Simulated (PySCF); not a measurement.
# C₆ coefficients of unlike pairs at PBE0

Calculated with PySCF 2.14 from the dipole response of each species, C₆(A,B) = (3/π) ∫ α_A(iu) α_B(iu) du, in atomic units, from isotropic polarisabilities. For ions this is the dispersion term alone; charge-induced terms of lower order in 1/R come first.

```json
{"species": "F³⁺", "configuration": "[He] 2s2 2p2 (3P)", "basis": "aug-cc-pVQZ-DK (6s5p4d3f2g)", "relativity": "spin-free X2C", "α (bohr³)": "0.9411", "C₆ (like pair)": "0.8485"}
{"species": "Sn²⁺", "configuration": "[Kr] 4d10 5s2 (1S)", "basis": "x2c-QZVPPall with one added diffuse shell each of s, p, d, f type (14s10p8d5f1g)", "relativity": "spin-free X2C", "α (bohr³)": "15.56", "C₆ (like pair)": "88.15"}
{"species": "At", "configuration": "[Xe] 4f14 5d10 6s2 6p5 (2P)", "basis": "def2-QZVPPD with the def2 core potential (60 electrons) (8s7p5d4f1g)", "relativity": "core potential", "α (bohr³)": "40.11", "C₆ (like pair)": "496.0"}
{"species": "Zr³⁺", "configuration": "[Kr] 4d1 (2D)", "basis": "def2-QZVPPD with the def2 core potential (28 electrons) (7s5p4d3f2g)", "relativity": "core potential", "α (bohr³)": "5.603", "C₆ (like pair)": "22.84"}
```

(1) Estimate C₆ for At with Sn²⁺.

No spin-orbit coupling is included.

The other pairs:

```json
{"pair": "Zr³⁺, F³⁺", "C₆": "4.349"}
{"pair": "Zr³⁺, At", "C₆": "98.85"}
{"pair": "Sn²⁺, F³⁺", "C₆": "8.038"}
{"pair": "At, F³⁺", "C₆": "18.11"}
{"pair": "Zr³⁺, Sn²⁺", "C₆": "43.14"}
```

Results:

(1) The integral gives 207.7. The combination rule 2 C_A C_B / (C_A α_B/α_A + C_B α_A/α_B) gives 208.4 and the geometric mean 209.1.
